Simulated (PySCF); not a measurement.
**Ionisation energy of Md⁹⁸⁺ by level of theory**

Md⁹⁸⁺ [He] 2s1 (2S) → Md⁹⁹⁺ 1s2 (1S), as a difference of total energies. Computed with PySCF 2.14 in an uncontracted even-tempered set (17 s from 97 bohr⁻², ratio 2.2; 8 p from 150 bohr⁻², ratio 2.4; 5 d from 440 bohr⁻², ratio 2.4; 5 f from 660 bohr⁻², ratio 2.4; 4 g from 990 bohr⁻², ratio 2.4), with the spin-free X2C one-electron Hamiltonian (Gaussian nucleus). Correlated levels: nothing frozen; virtual orbitals above 40 to 60 times the deepest correlated orbital energy dropped. The calculations carry no spin-orbit coupling.

```json
{"method": "UHF", "ionisation energy (eV)": "41618.8"}
{"method": "LDA", "ionisation energy (eV)": "41594.7"}
{"method": "PBE", "ionisation energy (eV)": "41636.6"}
{"method": "PBE0", "ionisation energy (eV)": "41632.2"}
{"method": "r2SCAN", "ionisation energy (eV)": "41616.3"}
{"method": "BLYP", "ionisation energy (eV)": "41636.6"}
{"method": "TPSS", "ionisation energy (eV)": "41631.9"}
{"method": "MP2 (all electrons)", "ionisation energy (eV)": "41619.1"}
{"method": "SCS-MP2 (all electrons)", "ionisation energy (eV)": "41619.2"}
```

For this ion Breit and QED terms and the two-electron picture change, all absent here, outweigh the differences among the correlated methods.

For comparison: 41548 ± 6 eV (theoretical estimate listed by NIST; NIST Atomic Spectra Database, ionization energies).
